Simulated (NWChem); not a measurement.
Molecule: C$_{2}$H$_{2}$BFO$_{2}$; SMILES FB1OC=CO1

All runs: NWChem. Medium grid unless said otherwise, to which SCAN and Minnesota functionals are sensitive. All runs use the structure optimised with PBE0/def2-SVP. Total energies of different functionals are on different scales.

```json
[
 {"level": "B3LYP/def2-SVP", "energy (Ha)": "-352.4201", "highest occupied level (eV)": "-6.85", "orbital gap (eV)": "7.17", "dipole (D)": "2.39", "relative time": "1"},
 {"level": "PBE/def2-SVP", "energy (Ha)": "-352.0355", "highest occupied level (eV)": "-5.85", "orbital gap (eV)": "5.39", "dipole (D)": "2.18", "relative time": "1"},
 {"level": "RPBE/def2-SVP", "energy (Ha)": "-352.4005", "highest occupied level (eV)": "-5.78", "orbital gap (eV)": "5.41", "dipole (D)": "2.14", "relative time": "1"},
 {"level": "PBE0/def2-SVP", "energy (Ha)": "-352.0425", "highest occupied level (eV)": "-7.12", "orbital gap (eV)": "7.65", "dipole (D)": "2.43", "relative time": "1"},
 {"level": "BLYP/def2-SVP", "energy (Ha)": "-352.3470", "highest occupied level (eV)": "-5.66", "orbital gap (eV)": "5.35", "dipole (D)": "2.19", "relative time": "1"},
 {"level": "r2SCAN/def2-SVP", "energy (Ha)": "-352.2396", "highest occupied level (eV)": "-6.11", "orbital gap (eV)": "5.81", "dipole (D)": "2.32", "relative time": "1"},
 {"level": "M05-2X/def2-SVP", "energy (Ha)": "-352.3770", "highest occupied level (eV)": "-8.43", "orbital gap (eV)": "10.08", "dipole (D)": "2.58", "relative time": "1"},
 {"level": "LC-wPBE (HJS exchange hole, range parameter 0.4 per bohr)/def2-SVP", "energy (Ha)": "-352.1686", "highest occupied level (eV)": "-9.85", "orbital gap (eV)": "12.78", "dipole (D)": "2.47", "relative time": "6"},
 {"level": "PW91/def2-SVP", "energy (Ha)": "-352.3053", "highest occupied level (eV)": "-5.90", "orbital gap (eV)": "5.39", "dipole (D)": "2.20", "relative time": "1"}
]
```

Times are rough ratios from one shared machine.
